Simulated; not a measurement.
Results of a calculation; reference values are marked as such.
Question: All-electron atom: Hs+ in [Rn] 5f14 6d5 7s2. Code: a radial shooting solver on a logarithmic mesh with Libxc functionals. Model: Dirac Kohn-Sham, PBE, spin-unpolarised, spherical densities, finite nucleus; open shells are shared between the two j in proportion to 2j + 1; Fermi nuclear charge, rms radius 5.97 fm (estimated from 0.836 A^(1/3) + 0.57 fm). Some entries of the table are withheld. Estimate them.

| orbital | occ. | eigenvalue (hartree) | <1/r> (bohr^-1) | <r^2> (bohr^2) |
|---|---|---|---|---|
| 1s1/2 | 2 | -6375.378 | 169.8 | 0.0001601 |
| 2s1/2 | 2 | -1272.704 | (1) | 0.002289 |
| 2p1/2 | 2 | -1237.837 | 45.29 | 0.001497 |
| 2p3/2 | 4 | -913.2693 | 27.52 | 0.002647 |
| 3s1/2 | 2 | -337.4690 | 15.89 | 0.01503 |
| 3p1/2 | 2 | -320.6110 | 15.89 | 0.01319 |
| 3p3/2 | 4 | -242.8056 | 11.16 | 0.01917 |
| 3d3/2 | 4 | -216.3523 | 11.06 | 0.01409 |
| 3d5/2 | 6 | -202.4508 | 10.30 | 0.01562 |
| 4s1/2 | 2 | -94.38997 | 6.783 | 0.06781 |
| 4p1/2 | 2 | -86.25165 | 6.698 | 0.06607 |
| 4p3/2 | 4 | -64.42030 | 5.086 | 0.09053 |
| 4d3/2 | 4 | -51.70254 | 4.917 | (2) |
| 4d5/2 | 6 | -48.04176 | 4.647 | (3) |
| 4f5/2 | 6 | -31.31312 | (4) | 0.08149 |
| 4f7/2 | 8 | -30.25333 | (5) | 0.08465 |
| 5s1/2 | 2 | -23.63727 | 3.118 | 0.2669 |
| 5p1/2 | 2 | -20.08634 | 3.013 | 0.2790 |
| 5p3/2 | 4 | -14.03934 | 2.387 | 0.3809 |
| 5d3/2 | 4 | -8.85835 | 2.177 | 0.4395 |
| 5d5/2 | 6 | -7.98554 | 2.066 | 0.4777 |
| 6s1/2 | 2 | -4.17823 | 1.347 | (6) |
| 6p1/2 | 2 | -2.98318 | 1.230 | 1.385 |
| 5f5/2 | 6 | -2.01367 | 1.649 | 0.7386 |
| 6p3/2 | 4 | -1.85860 | 0.9604 | 2.072 |
| 5f7/2 | 8 | -1.84860 | 1.605 | 0.7785 |
| 7s1/2 | 2 | -0.57654 | (7) | 7.636 |
| 6d3/2 | 2 | -0.56801 | 0.6855 | 4.100 |
| 6d5/2 | 3 | -0.48950 | 0.6353 | 4.747 |

Answer: 
(1) 2s1/2 <1/r> (bohr^-1): 44.90
(2) 4d3/2 <r^2> (bohr^2): 0.08657
(3) 4d5/2 <r^2> (bohr^2): 0.09368
(4) 4f5/2 <1/r> (bohr^-1): 4.427
(5) 4f7/2 <1/r> (bohr^-1): 4.326
(6) 6s1/2 <r^2> (bohr^2): 1.178
(7) 7s1/2 <1/r> (bohr^-1): 0.4885

Run time: the calculation behind this took 0.23 s of wall time on one thread (processor not recorded).
